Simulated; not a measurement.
Basis-set extrapolation for CH3AlO2 (`O=[CH][AlH][OH]`) (PBE0-D4/def2-TZVP geometry, frozen core). Multiplicity 1, RHF reference.

```json
{"": "HF", "def2-TZVPP": "-431.375274", "def2-QZVPP": "-431.391566"}
{"": "MP2 correlation", "def2-TZVPP": "-0.701617", "def2-QZVPP": "-0.756317"}
{"": "CCSD(T) correlation", "def2-TZVPP": "-0.747857", "def2-QZVPP": "not run"}
```

Energies in hartree. Use E(X) = E(∞) + A·exp(−7.88·√X) for Hartree–Fock and E(X) = E(∞) + B·X^(−2.97) for correlation, with X = 3 and 4, and add CCSD(T) minus MP2 of the smaller set to the MP2 limit.

Q: What is the CCSD(T) energy at the basis-set limit?

A: HF limit: -431.391566 + (-0.016292) × 0.13774 = -431.39381. MP2 limit: -0.756317 + (-0.054700) × 0.74074 = -0.79684. Higher-order term: -0.747857 − (-0.701617) = -0.04624. Total: -432.23689 hartree, 298.7 kJ/mol below CCSD(T)/def2-TZVPP.

Wall-clock times of runs on this molecule (7 atoms): PBE0-D4/def2-TZVPP single point, 2.3 s; PBE0-D4/def2-TZVP vibrational analysis, 73 s. They ran on 2 threads of Arm Neoverse V1. The hosts were shared, so the times are rough. The program was a development build.
